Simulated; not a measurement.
Saddle point of CH₄Cl₂Zn, singlet (ZnCl₂ + CH₄ → CH₃ClZn ([CH3][Zn][Cl]) + HCl; bonds formed: Zn1–C5, Cl2–H4; bonds broken: Zn1–Cl2, H4–C5), PBE0-D4/def2-TZVP structure:

```xyz
8
angstrom
Zn -0.7894 0.1439 -0.8578
Cl -0.3947 -2.2612 -0.4312
Cl -2.1015 0.9633 -2.2864
H 0.1931 -1.0176 0.2062
C 0.5864 0.4144 0.6390
H 0.0163 1.0182 1.3490
H 1.1593 -0.2958 1.2480
H 1.3304 1.0348 0.1332
```

Energies are electronic, without zero-point energy. Barriers and step energies count from the start structure reached by relaxing down the imaginary mode; all methods use the PBE0-D4 structures, on which another method's saddle can fall below an end. Program: an electronic-structure code. Basis: def2-TZVPP, with def2-QZVPP for the basis limit. Cores are frozen in the correlated methods. The 3s and 3p shells of Cu and Zn are frozen; filled d shells are correlated. B3LYP uses VWN-RPA correlation. Extrapolation: Hartree–Fock as exp(−7.88 √X), correlation as X^−2.97.

```
      method  barrier (kJ/mol)  step energy (kJ/mol)
       SPW92             135.3                 110.6
      PBE-D4                 ?                 120.2
     BLYP-D4             189.8                 123.1
   r2SCAN-D4                 ?                 131.3
      B97M-V             202.5                 135.9
     PBE0-D4             184.6                 130.1
    B3LYP-D4             200.4                 130.8
  r2SCAN0-D4             191.7                 137.3
    BHLYP-D4             220.0                 143.2
CAM-B3LYP-D4             203.8                 131.7
     wB97X-V             204.3                 133.5
     wB97M-V             199.7                 129.4
      B2PLYP             204.1                 132.1
    PBE-QIDH                 ?                 134.8
  RPA on PBE             201.2                 122.4
          HF             270.0                 167.1
         MP2             195.8                 126.4
        CCSD             213.5                 133.0
     CCSD(T)             201.8                 128.9
```

**Question.** Fill in the withheld barriers. (An estimate is asked for; the value comes from the calculation.)

**Answer.** The calculation gives: PBE-QIDH 195.6; r2SCAN-D4 180.9; PBE-D4 169.2 kJ/mol. Each is the energy of the saddle less that of the start structure, by the same method.

For comparison, the barrier by CCSD(T) at an estimated basis limit (MP2 extrapolated from triple and quadruple zeta, plus CCSD(T) − MP2 in triple zeta) is 204.2 kJ/mol.

T1 diagnostic: at most 0.013.

Labels in which every atom is bracketed show which atoms are joined, not bond orders.

For scale, one of the runs: CCSD(T)/def2-TZVPP, 235 basis functions, launched by `dft run in.yaml --threads 8 --pin off --events-out ev --progress --plain --max-ram 19148MiB`. Time: 82 s of wall clock on 8 CPU threads of an Intel Xeon; the host was shared. Peak host memory: 4 GiB.
